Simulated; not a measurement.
Input (CAM-B3LYP/def2-TZVPD):

Input:
```yaml
crystal:
  periodic: [false, false, false]
  atoms:
    - {symbol: Al, position_ang: [-0.00000000, -0.00000000, -0.11472573]}
    - {symbol: H, position_ang: [0.00000000, 0.00000000, 1.49143454]}
basis:
  gaussian:
    orbitals: def2-TZVPD
hamiltonian:
  xc: {name: CAM-B3LYP}
total_charge: -1
magnetization: {spin_polarized: true, initial_magnetization: 1}
```

Output:

```
WARN dft: RAYON_NUM_THREADS=1 ignored (pool sized by the plan → 1); use --threads N
Functional definition: CAM-B3LYP
integrals: 0.01 GiB planned
324 factors; their error is unknown
integrals: 0.04 GiB planned
123 factors; integrals over basis functions are off by at most 1.1e-4 eV
mean field: 0.13 GiB planned
mean field evaluation 1: about -6611.5693 eV, gradient 5.2e0 eV
mean field evaluation 2: about -6611.8101 eV, gradient 2.8e0 eV
mean field evaluation 4: about -6611.8417 eV, gradient 1.7e-1 eV
mean field evaluation 8: about -6611.8514 eV, gradient 7.7e-3 eV
mean field evaluation 16: about -6611.8514 eV, gradient 4.4e-5 eV
mean field -6611.85135428 eV, -242.9810555959 hartree, gradient 4.4e-5 eV, S^2 0.759499; 2 other end points of the search recorded, 0 dependent functions left out
reference -6611.85144045 eV, -242.9810587626 hartree; 8, 7 occupied and 44, 45 virtual orbitals, 324 factors
Total energy: -6611.85144045 eV, -242.9810587626 hartree
```
